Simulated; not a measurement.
`F[C@@H]([SiH3])[C@@H](F)Cl` + `C=CCN` → `C=CCN[SiH3]` + `FCC(F)Cl`  (ligand exchange at the Si–C bond)

Calculated with an electronic-structure code (gas phase, PBE0-D4/def2-TZVP geometries, no zero-point term in ΔE). CCSD(T)/CBS adds triple-zeta CCSD(T) − MP2 to the extrapolated MP2 energy (def2 sets, frozen cores). DFT in def2-TZVPP. B3LYP here is the variant with VWN-RPA as its local correlation; programs differ in this. Each species was taken in one conformer, which may not be the lowest.

```json
{"level": "PBE-D4", "ΔE (kJ/mol)": "-72.4", "difference from CCSD(T)/CBS": "7.4"}
{"level": "r2SCAN-D4", "ΔE (kJ/mol)": "-78.3", "difference from CCSD(T)/CBS": "1.5"}
{"level": "PBE0-D4", "ΔE (kJ/mol)": "-77.4", "difference from CCSD(T)/CBS": "2.4"}
{"level": "B3LYP-D4", "ΔE (kJ/mol)": "-80.9", "difference from CCSD(T)/CBS": "-1.1"}
{"level": "ωB97X-V", "ΔE (kJ/mol)": "-78.2", "difference from CCSD(T)/CBS": "1.6"}
{"level": "ωB97M-V", "ΔE (kJ/mol)": "-77.7", "difference from CCSD(T)/CBS": "2.1"}
{"level": "B2PLYP", "ΔE (kJ/mol)": "-82.9", "difference from CCSD(T)/CBS": "-3.1"}
{"level": "PBE", "ΔE (kJ/mol)": "-72.5", "difference from CCSD(T)/CBS": "7.3"}
{"level": "r2SCAN", "ΔE (kJ/mol)": "-78.2", "difference from CCSD(T)/CBS": "1.6"}
{"level": "PBE0", "ΔE (kJ/mol)": "-77.5", "difference from CCSD(T)/CBS": "2.3"}
{"level": "B3LYP", "ΔE (kJ/mol)": "-81.3", "difference from CCSD(T)/CBS": "-1.5"}
{"level": "HF/def2-TZVPP", "ΔE (kJ/mol)": "-94.7", "difference from CCSD(T)/CBS": "-14.9"}
{"level": "MP2/def2-TZVPP", "ΔE (kJ/mol)": "-84.7", "difference from CCSD(T)/CBS": "-4.9"}
{"level": "SCS-MP2/def2-TZVPP", "ΔE (kJ/mol)": "-85.4", "difference from CCSD(T)/CBS": "-5.6"}
{"level": "CCSD/def2-TZVPP", "ΔE (kJ/mol)": "-82.0", "difference from CCSD(T)/CBS": "-2.2"}
{"level": "CCSD(T)/def2-TZVPP", "ΔE (kJ/mol)": "-80.1", "difference from CCSD(T)/CBS": "-0.3"}
{"level": "HF/def2-QZVPP", "ΔE (kJ/mol)": "-95.3", "difference from CCSD(T)/CBS": "-15.5"}
{"level": "MP2/def2-QZVPP", "ΔE (kJ/mol)": "-84.8", "difference from CCSD(T)/CBS": "-5.0"}
{"level": "SCS-MP2/def2-QZVPP", "ΔE (kJ/mol)": "-85.5", "difference from CCSD(T)/CBS": "-5.7"}
{"level": "HF/CBS(def2)", "ΔE (kJ/mol)": "-95.4", "difference from CCSD(T)/CBS": "-15.6"}
{"level": "MP2/CBS(def2)", "ΔE (kJ/mol)": "-84.4", "difference from CCSD(T)/CBS": "-4.6"}
{"level": "CCSD/CBS(def2)", "ΔE (kJ/mol)": "-81.6", "difference from CCSD(T)/CBS": "-1.8"}
{"level": "CCSD(T)/CBS", "ΔE (kJ/mol)": "-79.8", "difference from CCSD(T)/CBS": "0"}
```

Largest T1 diagnostic among the species: 0.012.

From PBE to PBE0 (25 % exact exchange), in def2-TZVPP and without D4, ΔE moves by −5.0 kJ/mol. In def2-TZVPP, CCSD(T) changes the Hartree–Fock value by +14.6 kJ/mol (the triples alone add +1.9 kJ/mol) and MP2 changes it by +9.9 kJ/mol.

CCSD(T)/CBS has its own doubt, a few kJ/mol and more with outer-core shells, so smaller differences from it don't rank the levels.

Wall-clock times of runs on species here (8 to 14 atoms): PBE-D4/def2-TZVPP single point (4 runs), 2 to 3.4 s each; B3LYP-D4/def2-TZVPP single point (4 runs), 3.2 to 7.5 s each; wB97X-V/def2-TZVPP single point (4 runs), 5.5 to 11 s each; wB97M-V/def2-TZVPP single point (4 runs), 7 to 16 s each; PBE0-D4/def2-TZVP relaxation (4 runs), 14 to 67 s each; CCSD(T)/def2-TZVPP single point (4 runs), 61 s to 5.8 min each. They ran on 2 to 4 threads of Arm Neoverse V1 (where recorded). Some hosts were shared, and the program was a development build.
